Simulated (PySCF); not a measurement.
Simulated characterisation data

[PySCF 2.14.0 with density-fitted response routines: coordinates at the GFN2-xTB level; σ from GIAO-PBE0/pcSseg-1; one conformer; no relativistic terms; isolated molecule; averaged over atoms made equivalent by symmetry, fast rotation or ring inversion]

δ = σ(ref) − σ, references computed at the same level: ¹H (31.72 ppm), ¹³C (186.93 ppm) against TMS. Splittings of carbon signals by F and P are missing where no couplings were computed. Where no couplings were computed, multiplicities follow the n + 1 count of equivalent neighbours, and m marks all less simple cases (inequivalent or close neighbours, rings, F or P nearby). Shifts are as computed. Against solution values, carbons near 30 ppm lie about +3 ppm off and those near 130 ppm about +5 ppm. Of 1211 compounds with measured shifts, 218 miss one by over three times the rms of a fit or turn the order of signals round; such compounds aren't used in these exercises.

**1.** 2,3-Difluoropyridine (C1=CC=C(F)C(F)=N1, C₅H₃F₂N). ¹H NMR (400 MHz, computed): δ 8.36 (m, 1H), 7.83 (m, 1H), 7.28 (m, 1H). ¹³C{¹H} NMR (computed): δ 162.1 (C), 155.6 (C), 148.5 (CH), 133.7 (CH), 126.6 (CH).

**2.** SMILES C[SiH2]O[Si@H](C#CC)C, C₅H₁₂OSi₂. ¹H NMR (400 MHz, computed): δ 5.26 (m, 1H), 5.22 (m, 1H), 5.14 (q, 1H), 2.07 (s, 3H), 0.39 (m, 3H), 0.30 (d, 3H). ¹³C{¹H} NMR (computed): δ 111.0 (C), 88.7 (C), 5.9 (CH3), 3.0 (CH3), 0.3 (CH3).

Run times: of two timed runs behind this (PBE0/pcSseg-1 NMR shielding; inputs of 11 to 20 atoms), the shorter needed 16 s of wall time and the longer 30 s, on one thread of Arm Neoverse V2 (where recorded). Some hosts were shared, so the times are rough.
